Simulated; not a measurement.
System: CH3I2Si (charge 0, doublet). It need not be the lowest isomer of its formula. 
Structure (B3LYP-D3(BJ)/def2-TZVP minimum search):
```
C
H 1 1.0908
H 1 1.0908 2 109.49
H 1 1.0915 2 109.02 3 -119.19
Si 1 1.8808 2 109.76 4 -120.27
I 5 2.4740 1 108.83 2 59.15
I 5 2.4740 1 108.83 2 -179.53
```
Charge 0, spin multiplicity 2.

Quantity: atomisation energy (electronic, to ground-state atoms), in eV. Correlated levels leave the core frozen unless marked. UHF or UKS for open shells. No spin-orbit coupling. Frozen are the shells of the preceding noble gas and the d and f shells that filled before the atom's block. In def2 rows, elements after Kr have scalar-relativistic effective core potentials. The coupled-cluster limit lacks core correlation, which all-electron functionals hold. CBS(X,Y): correlation extrapolated as X^-3; Hartree-Fock from the larger set.

| level | program | atomisation energy (eV) |
|---|---|---|
| r2SCAN/def2-TZVPD | unnamed code | 22.40 |

Q: What does CCSD(T)/CBS(def2-TZVPP,def2-QZVPP) give?

A: 22.13 eV, so r2SCAN/def2-TZVPD differs from it by 0.27 eV.
